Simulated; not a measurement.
Calculated with an electronic-structure code (gas phase, PBE0-D4/def2-TZVP geometries, no zero-point term in ΔE). CCSD(T)/CBS is the MP2 limit (def2-TZVPP, def2-QZVPP) plus CCSD(T) − MP2 in def2-TZVPP, frozen cores. This one scheme is used for every species. DFT in def2-TZVPP. B3LYP here is the variant with VWN-RPA as its local correlation; programs differ in this. For Ga, Se outer-core shells are correlated without core-valence functions, which leaves a few kJ/mol of doubt a bond. Scalar relativity is left out up to krypton. One conformer a species, not always the lowest.

Consider the substitution at a C–Se bond: `C[Se][GaH2]` + `S[Si]Cl` → `CS[Si]Cl` + `[GaH2][SeH]`.

`C[Se][GaH2]`:

Z-matrix (Å, degrees):
```
C
Se 1 1.961
H 1 1.088 2 108.4
H 1 1.088 2 108.4 3 119.3
H 1 1.088 2 110.3 3 -120.4
Ga 2 2.306 1 100.1 3 120.4
H 6 1.560 2 117.1 1 -180.0
H 6 1.566 2 116.4 1 0.0
```

`S[Si]Cl`:

Cartesian coordinates in Å:
```
S 1.029 0.340 0.324
Si -0.826 -0.604 -0.150
Cl -1.727 1.035 -1.074
H 1.524 -0.771 0.900
```

`CS[Si]Cl`:

```xyz
7

C     0.937    0.205   -0.015
S    -0.209    0.070    1.378
Si   -2.188   -0.416    0.784
Cl   -2.054   -0.563   -1.304
H     1.361    1.209   -0.012
H     1.732   -0.526    0.124
H     0.422    0.021   -0.956
```

`[GaH2][SeH]`:

Z-matrix (Å, degrees):
```
Ga
Se 1 2.322
H 1 1.560 2 118.4
H 1 1.560 2 115.1 3 -180.0
H 2 1.468 1 93.6 3 -0.0
```

| level | ΔE (eV) |
| --- | --- |
| BLYP-D4 | 0.03 |
| PBE | 0.02 |
| B3LYP | 0.04 |
| HF/def2-SVP | 0.00 |

Task: What does CCSD(T)/CBS give? (Estimate.)

Result: the program gave: +0.06 eV. The listed levels differ from it by -0.03, -0.04, -0.02, -0.06 eV.

Largest T1 diagnostic among the species: 0.014.

At CCSD(T), def2-SVP lies −0.09 eV from the extrapolated value and def2-TZVPP +0.01 eV. Leaving LDA and LC-ωPBE aside and taking each functional with its dispersion term where it has one, the values, not all of them listed here, spread over 0.04 eV, from PBE-D4 to B2PLYP. LDA lies −0.05 eV from PBE without D4.

CCSD(T)/CBS has its own doubt, a few kJ/mol and more with outer-core shells, so smaller differences from it don't rank the levels.

Wall-clock times of runs on species here (4 to 8 atoms): BLYP-D4/def2-TZVPP single point (4 runs), 0.3 to 1.7 s each on 2 to 4 threads; CCSD(T)/def2-SVP single point (4 runs), 0.2 to 4.5 s each on 2 to 4 threads; CCSD(T)/def2-TZVPP single point (4 runs), 1.2 to 71 s each on 2 to 4 threads, plus one NVIDIA H100 GPU for one of the runs; PBE0-D4/def2-TZVP vibrational analysis (4 runs), 4.3 s to 1.7 min each on 2 to 4 threads. They ran on various AMD EPYC and Arm Neoverse processors (where recorded). Some hosts and some GPUs were shared, and the program was a development build.
